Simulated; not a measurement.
## Nudged elastic band run: CH7ClGe

Input file:

```yaml
crystal:
  periodic: [false, false, false]
  atoms:
    - { symbol: Ge, position_ang: [0.011678, 0.167332, -0.369002] }
    - { symbol: H, position_ang: [-0.002817, -0.249009, 1.138664] }
    - { symbol: H, position_ang: [1.490073, 0.403054, -0.764482] }
    - { symbol: C, position_ang: [-1.074285, 1.787737, -0.613011] }
    - { symbol: H, position_ang: [-2.11243, 1.607367, -0.305337] }
    - { symbol: H, position_ang: [-0.67214, 2.616159, -0.015655] }
    - { symbol: H, position_ang: [-1.072492, 2.088104, -1.669522] }
    - { symbol: H, position_ang: [-0.550326, -1.027033, -1.17848] }
    - { symbol: Cl, position_ang: [1.500099, -2.587703, 2.474402] }
    - { symbol: H, position_ang: [0.852038, -1.581608, 1.925821] }
basis:
  gaussian: { orbitals: def2-mTZVP }
hamiltonian:
  xc: pbe
  dispersion: d4
neb:
  order_check: false
  images: 7
  f_tol: 0.05
  max_iterations: 60
  final_atoms:
    - { symbol: Ge, position_ang: [0.68014758, 0.09804875, -0.7101277] }
    - { symbol: H, position_ang: [-1.72654018, -1.42084033, 1.93600509] }
    - { symbol: H, position_ang: [1.71818374, 0.52709063, -1.77718673] }
    - { symbol: C, position_ang: [-0.60179509, 1.51326486, -0.28022929] }
    - { symbol: H, position_ang: [-1.30095138, 1.16701537, 0.49094607] }
    - { symbol: H, position_ang: [-0.0712557, 2.39749284, 0.09516635] }
    - { symbol: H, position_ang: [-1.17221881, 1.79537394, -1.17631572] }
    - { symbol: H, position_ang: [0.00435035, -1.23801403, -1.10250871] }
    - { symbol: Cl, position_ang: [1.83157475, -0.32044277, 1.11381873] }
    - { symbol: H, position_ang: [-0.99209727, -1.29458927, 2.0338299] }
  initial_path:
    images:
      - { positions_ang: [[0.011678, 0.167332, -0.369002], [-0.002817, -0.249009, 1.138664], [1.490073, 0.403054, -0.764482], [-1.074285, 1.787737, -0.613011], [-2.11243, 1.607367, -0.305337], [-0.67214, 2.616159, -0.015655], [-1.072492, 2.088104, -1.669522], [-0.550326, -1.027033, -1.17848], [1.500099, -2.587703, 2.474402], [0.852038, -1.581608, 1.925821]] }
      - { positions_ang: [[0.00965919, 0.12654984, -0.27952291], [0.00241751, -0.20029631, 1.32598858], [1.48282918, 0.31203216, -0.70776617], [-1.04191542, 1.74350799, -0.61163016], [-2.0833065, 1.54333838, -0.44199058], [-0.73670026, 2.55489765, 0.03852398], [-0.91592115, 2.07152652, -1.62964801], [-0.59129189, -1.08364508, -1.02403703], [1.46262663, -2.44062215, 2.03381242], [0.78100074, -1.40288899, 1.91966788]] }
      - { positions_ang: [[0.00764038, 0.08576769, -0.19004383], [0.00765201, -0.15158362, 1.51331315], [1.47558535, 0.22101032, -0.65105034], [-1.00954585, 1.69927898, -0.61024932], [-2.054183, 1.47930975, -0.57864416], [-0.80126053, 2.49363629, 0.09270296], [-0.75935031, 2.05494904, -1.58977402], [-0.63225779, -1.14025716, -0.86959406], [1.42515426, -2.29354131, 1.59322284], [0.70996348, -1.22416997, 1.91351476]] }
      - { positions_ang: [[0.00562157, 0.04498553, -0.10056474], [0.01288652, -0.10287093, 1.70063773], [1.46834153, 0.12998848, -0.5943345], [-0.97717627, 1.65504997, -0.60886847], [-2.0250595, 1.41528113, -0.71529774], [-0.86582079, 2.43237494, 0.14688194], [-0.60277946, 2.03837155, -1.54990003], [-0.67322368, -1.19686924, -0.71515108], [1.38768188, -2.14646046, 1.15263326], [0.63892621, -1.04545096, 1.90736165]] }
      - { positions_ang: [[0.00360276, 0.00420337, -0.01108565], [0.01812102, -0.05415824, 1.8879623], [1.4610977, 0.03896664, -0.53761867], [-0.9448067, 1.61082096, -0.60748763], [-1.995936, 1.3512525, -0.85195132], [-0.93038105, 2.37111358, 0.20106092], [-0.44620862, 2.02179407, -1.51002604], [-0.71418958, -1.25348132, -0.56070811], [1.35020951, -1.99937961, 0.71204368], [0.56788895, -0.86673194, 1.90120853]] }
      - { positions_ang: [[0.17273897, 0.02766471, -0.18584617], [-0.41804428, -0.39582876, 1.899973], [1.52536921, 0.16099764, -0.84751069], [-0.8590538, 1.58643193, -0.52567304], [-1.82218985, 1.30519322, -0.51622697], [-0.71559971, 2.3777084, 0.17458728], [-0.62771117, 1.96518904, -1.42659846], [-0.5345546, -1.2496145, -0.69615826], [1.47055082, -1.5796454, 0.81248744], [0.1778924, -0.97369627, 1.93436387]] }
      - { positions_ang: [[0.34187517, 0.05112606, -0.36060668], [-0.85420958, -0.73749928, 1.9119837], [1.58964072, 0.28302864, -1.1574027], [-0.7733009, 1.56204291, -0.44385846], [-1.64844369, 1.25913394, -0.18050263], [-0.50081837, 2.38430321, 0.14811363], [-0.80921371, 1.90858401, -1.34317088], [-0.35491962, -1.24574767, -0.83160841], [1.59089213, -1.15991119, 0.9129312], [-0.21210416, -1.08066061, 1.96751922]] }
      - { positions_ang: [[0.51101138, 0.0745874, -0.53536719], [-1.29037488, -1.07916981, 1.92399439], [1.65391223, 0.40505963, -1.46729471], [-0.687548, 1.53765389, -0.36204387], [-1.47469754, 1.21307465, 0.15522172], [-0.28603704, 2.39089803, 0.12163999], [-0.99071626, 1.85197897, -1.2597433], [-0.17528463, -1.24188085, -0.96705856], [1.71123344, -0.74017698, 1.01337497], [-0.60210071, -1.18762494, 2.00067456]] }
      - { positions_ang: [[0.68014758, 0.09804875, -0.7101277], [-1.72654018, -1.42084033, 1.93600509], [1.71818374, 0.52709063, -1.77718673], [-0.60179509, 1.51326486, -0.28022929], [-1.30095138, 1.16701537, 0.49094607], [-0.0712557, 2.39749284, 0.09516635], [-1.17221881, 1.79537394, -1.17631572], [0.00435035, -1.23801403, -1.10250871], [1.83157475, -0.32044277, 1.11381873], [-0.99209727, -1.29458927, 2.0338299]] }
```

Run as:

```bash
$ dft run input.yaml --threads 2 --pin off --max-ram 3072MiB --backend cpu --events-out ev --progress --plain --runs-dir out
```

Output, in part (warnings, iteration lines, the closing report on the highest movable image, with atoms numbered from 0):

```
NEB end point (image 0): max|allowed force component| = 1.926e-2 eV/Å (the criterion of neb.relax_end_points is 1.000e-2)
NEB end point (image 8): max|allowed force component| = 1.090e-2 eV/Å (the criterion of neb.relax_end_points is 1.000e-2)
NEB iter   1: max|band force component| = 6.221e0 eV/Å  barrier→ = 2.5240 eV  barrier← = 3.2217 eV  Δτ_max = 0.2000 Å  (244 SCF iters)
NEB iter   2: max|band force component| = 1.604e0 eV/Å  barrier→ = 1.9431 eV  barrier← = 2.6408 eV  Δτ_max = 0.2000 Å  (215 SCF iters)
NEB iter   3: max|band force component| = 9.321e-1 eV/Å  barrier→ = 1.6119 eV  barrier← = 2.3096 eV  Δτ_max = 0.2000 Å  (203 SCF iters)
NEB iter   4: max|band force component| = 9.407e-1 eV/Å  barrier→ = 1.2736 eV  barrier← = 1.9713 eV  Δτ_max = 0.1011 Å  (202 SCF iters)
NEB iter   5: max|band force component| = 6.235e-1 eV/Å  barrier→ = 1.3729 eV  barrier← = 2.0706 eV  Δτ_max = 0.1031 Å  (198 SCF iters)
NEB iter   6: max|band force component| = 5.515e-1 eV/Å  barrier→ = 1.4730 eV  barrier← = 2.1707 eV  Δτ_max = 0.1030 Å  (194 SCF iters)
NEB iter   7: max|band force component| = 5.434e-1 eV/Å  barrier→ = 1.5622 eV  barrier← = 2.2599 eV  Δτ_max = 0.1018 Å  (200 SCF iters)
NEB iter   8: max|band force component| = 5.264e-1 eV/Å  barrier→ = 1.5718 eV  barrier← = 2.2695 eV  Δτ_max = 0.0998 Å  (199 SCF iters)
NEB iter   9: max|band force component| = 4.235e-1 eV/Å  barrier→ = 1.5140 eV  barrier← = 2.2117 eV  CI = image 3  Δτ_max = 0.1003 Å  (202 SCF iters)
NEB iter  10: max|band force component| = 2.669e-1 eV/Å  barrier→ = 1.4858 eV  barrier← = 2.1835 eV  CI = image 3  Δτ_max = 0.1019 Å  (200 SCF iters)
NEB iter  11: max|band force component| = 2.032e-1 eV/Å  barrier→ = 1.4756 eV  barrier← = 2.1733 eV  CI = image 3  Δτ_max = 0.0995 Å  (202 SCF iters)
NEB iter  12: max|band force component| = 2.398e-1 eV/Å  barrier→ = 1.4723 eV  barrier← = 2.1700 eV  CI = image 3  Δτ_max = 0.0500 Å  (200 SCF iters)
NEB iter  13: max|band force component| = 8.476e-2 eV/Å  barrier→ = 1.4705 eV  barrier← = 2.1682 eV  CI = image 3  Δτ_max = 0.0659 Å  (203 SCF iters)
NEB iter  14: max|band force component| = 8.731e-2 eV/Å  barrier→ = 1.4699 eV  barrier← = 2.1676 eV  CI = image 3  Δτ_max = 0.0329 Å  (203 SCF iters)
NEB iter  15: max|band force component| = 6.937e-2 eV/Å  barrier→ = 1.4698 eV  barrier← = 2.1675 eV  CI = image 3  Δτ_max = 0.0266 Å  (204 SCF iters)
NEB iter  16: max|band force component| = 6.177e-2 eV/Å  barrier→ = 1.4697 eV  barrier← = 2.1675 eV  CI = image 3  Δτ_max = 0.0083 Å  (204 SCF iters)
NEB iter  17: max|band force component| = 4.076e-2 eV/Å  barrier→ = 1.4697 eV  barrier← = 2.1674 eV  CI = image 3  Δτ_max = 0.0000 Å  (434 SCF iters)
Total energy: -70175.37938422 eV, -2578.8976257894 hartree
Atom 0 at     0.152159    -0.130263    -0.297233 Å, force     0.004054    -0.015184     0.000742 eV/Å
Atom 1 at    -0.544690    -0.198833     1.438480 Å, force    -0.002713     0.004452     0.004765 eV/Å
Atom 2 at     1.577504     0.119901    -0.840250 Å, force    -0.001207     0.002010    -0.001390 eV/Å
Atom 3 at    -0.841288     1.569134    -0.430505 Å, force     0.002425     0.003458     0.007216 eV/Å
Atom 4 at    -1.890855     1.450027    -0.134801 Å, force    -0.000762    -0.001594     0.001074 eV/Å
Atom 5 at    -0.377025     2.336668     0.203163 Å, force    -0.002279    -0.001802    -0.001482 eV/Å
Atom 6 at    -0.795523     1.917071    -1.474391 Å, force     0.001117     0.001620    -0.004987 eV/Å
Atom 7 at    -0.605143    -1.342038    -0.868481 Å, force     0.000874     0.003071    -0.004174 eV/Å
Atom 8 at     1.558607    -1.722077     1.392356 Å, force     0.003729    -0.000535    -0.003733 eV/Å
Atom 9 at     0.135652    -0.775191     1.635059 Å, force    -0.005238     0.004503     0.001969 eV/Å
Dipole moment:    -0.567081     0.649099    -0.473608 e Å
```

The run converged. A vibrational analysis at the climbing image gives one clearly imaginary mode, 941i cm⁻¹: a first-order saddle point. The orbitals stay closed-shell, which can raise the energy where a bond breaks towards radicals; this wasn't checked here.

Final band (atoms are numbered from 1 in the order of the input):

```
image  path coordinate (Å)  energy (kJ/mol)  Ge1–H2 (Å)  Cl9–H10 (Å)  Ge1–Cl9 (Å)
    0                 0.00              0.0        1.56         1.32         4.23
    1                 0.84              1.9        1.57         1.32         3.85
    2                 1.68             37.3        1.60         1.36         3.22
    3                 2.52            141.8        1.87         1.73         2.71
    4                 3.37             32.0        2.40         2.12         2.32
    5                 4.23            -40.0        3.01         2.42         2.21
    6                 5.08            -63.6        3.69         2.74         2.20
    7                 5.94            -67.1        4.23         3.07         2.20
    8                 6.79            -67.3        3.89         3.13         2.20
```

Time of the run: 3.4 min on 2 threads of Arm Neoverse V1 (shared host), peak memory 0.19 GiB.
